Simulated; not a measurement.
CH₇NOSSi (`NC(O)[SiH2]S`). Total charge 0; spin multiplicity 1.

Z-matrix (Å, degrees):
```
C
O 1 1.416
Si 1 1.906 2 105.1
N 1 1.443 2 109.8 3 -123.7
H 1 1.101 2 110.4 3 118.4
H 2 0.965 1 105.9 3 160.8
S 3 2.139 1 107.5 2 -69.2
H 3 1.485 1 111.9 2 54.2
H 3 1.486 1 109.9 2 176.7
H 4 1.010 1 112.4 2 -152.5
H 4 1.015 1 112.0 2 84.1
H 7 1.346 3 92.7 1 57.2
```

(1) What are the harmonic wavenumbers in cm⁻¹ at PBE0-D4/def2-TZVP (finite differences of forces, unscaled)? (Best estimate.)

(2) Is this a minimum?

(3) Give the ideal-gas thermochemistry at 298.15 K and 1 bar (rigid rotor, harmonic oscillator; point group C1, symmetry number 1).

Answers

(1) The program gave: 70, 120, 207, 253, 267, 344, 403, 502, 521, 560, 631, 662, 776, 818, 866, 935, 1006, 1116, 1135, 1264, 1363, 1395, 1648, 2222, 2232, 2699, 2981, 3510, 3628, 3792.

(2) Yes, all 30 modes are real.

(3) Zero-point energy 226.8 kJ/mol; H(298) − E = 249.7 kJ/mol; entropy 358.9 J/(mol·K), of which translation 167.4, rotation 114.9, vibration 76.7; G(298) − E = 142.7 kJ/mol. Modes under 100 cm⁻¹ are hindered rotations or soft bends, so the harmonic entropy is rough.

Wall-clock times of runs on this molecule (12 atoms): PBE0-D4/def2-TZVP relaxation, 41 s; PBE0-D4/def2-TZVP vibrational analysis, 2.7 min. They ran on 4 threads of Arm Neoverse V2. The hosts were shared with other jobs. The program was a development build.
